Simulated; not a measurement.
Gas-phase reaction R1 → P1, each structure at its B3LYP-D3(BJ)/def2-TZVP stationary point, reached from a drawn start; harmonic modes at that level show minima.
R1, H9NOSi2 (SMILES O.[SiH3]N[SiH3]) (charge 0, multiplicity 1):
```xyz
13

Si     1.31446    -0.87050     0.67734
N     -0.09956    -0.66262    -0.32104
Si    -1.69049    -0.20020     0.22164
H      2.50646    -0.92399    -0.19525
H      1.37819     0.29300     1.58877
H      1.27130    -2.10544     1.49930
H     -0.09280    -1.21167    -1.17263
H     -2.40107    -1.28835     0.93825
H     -2.49501     0.19706    -0.95312
H     -1.51856     0.93591     1.15340
O      0.68840     2.05393    -1.51369
H      0.44264     1.17171    -1.19402
H      0.69605     2.61096    -0.72894
```
P1, H9NOSi2 (SMILES N[SiH3].O[SiH3]) (charge 0, multiplicity 1, Z-matrix in Å and degrees):
```
Si
N 1 1.7173
H 2 1.0077 1 120.35
H 2 1.0084 3 111.18 1 149.86
H 1 1.4790 2 108.51 3 -44.16
H 1 1.4869 5 108.24 2 -127.17
H 1 1.4878 5 109.65 6 -115.51
H 7 1.9590 1 124.48 5 168.20
O 8 0.9628 7 159.94 1 37.98
Si 9 1.6470 8 118.29 7 -16.20
H 10 1.4752 9 106.52 8 177.84
H 10 1.4834 11 110.24 9 -121.82
H 10 1.4883 11 109.36 12 -117.67
```

P less R. No zero-point or thermal terms. One arrangement of each flexible species, with no search for the lowest. No counterpoise correction.

Frozen-core correlation throughout. CBS(a, b) extrapolates the correlation energy as X⁻³ and adds the Hartree–Fock energy of set b.

The values were computed with an electronic-structure code (Gaussian basis) for Hartree–Fock, density functionals and correlated methods. All values are computed, each at the level named.

**Question.** Give the reaction energy at the level r2SCAN/def2-TZVPPD.

**Answer.** -5.7 kcal/mol

**Question.** Estimate the reaction energy that revPBE/def2-TZVPPD returns for this input.

**Answer.** -5.4 kcal/mol

**Question.** Predict the reaction energy from MP2/CBS(aug-cc-pV(T+d)Z, aug-cc-pV(Q+d)Z) + ΔCCSD(T)/aug-cc-pV(D+d)Z.

**Answer.** -5.5 kcal/mol

The program is a first-principles code.
